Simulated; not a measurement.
Rg I, 111 electrons, occupied as [Hg] 5f14 6p5 6d10 7s1 7d1 (a chosen configuration; the ground configuration is not known). Calculated with a radial shooting solver on a logarithmic mesh with Libxc functionals: Dirac Kohn-Sham, LDA (Slater exchange, Perdew-Wang correlation), spin-unpolarised, spherical densities, point nucleus; open shells are shared between the two j in proportion to 2j + 1.

Radial electron density D(r) = 4 pi r^2 rho(r):

```
   r/bohr * D(r) (the largest magnitude, 226, reaches the edge; | marks zero)
0.0005377 |         *
0.0006463 |           *
0.0007707 |             *
 0.000919 |                *
 0.001096 |                   *
 0.001317 |                      *
 0.001571 |                          *
 0.001873 |                              *
 0.002251 |                                  *
 0.002685 |                                      *
 0.003201 |                                          *
 0.003817 |                                             *
 0.004588 |                                               *
 0.005471 |                                                *
 0.006524 |                                               *
 0.007842 |                                              *
 0.009352 |                                           *
  0.01115 |                                         *
   0.0133 |                                       *
  0.01598 |                                        *
  0.01906 |                                            *
  0.02273 |                                                *
  0.02732 |                                                     *
  0.03257 |                                                     *
  0.03884 |                                                   *
  0.04632 |                                              *
  0.05568 |                                            *
  0.06639 |                                               *
  0.07917 |                                                     *
  0.09516 |                                                      *
   0.1135 |                                                *
   0.1353 |                                        *
   0.1613 |                                     *
   0.1939 |                                         *
   0.2313 |                                         *
   0.2758 |                                 *
   0.3315 |                      *
   0.3953 |                 *
   0.4713 |                 *
    0.562 |                *
   0.6756 |            *
   0.8056 |        *
   0.9606 |      *
    1.155 |    *
    1.377 |  *
    1.642 | *
    1.958 | *
    2.353 |*
    2.806 *
    3.346 *
    4.022 *
    4.796 *
    5.719 *
    6.819 *
    8.197 *
    9.775 *
    11.66 *
    14.01 *
    16.71 *
    19.92 *
    23.75 *
    28.55 *
```

D(r) has 6 maxima, at r = 0.00560, 0.0310, 0.0900, 0.213, 0.494, 8.95 bohr, and minima at 0.0136, 0.0548, 0.156, 0.421, 5.54 bohr, inside which lie 2.25, 10.55, 30.39, 63.58, 110.08 electrons.

Run time: the run behind this took 0.36 s on one thread (processor not recorded).
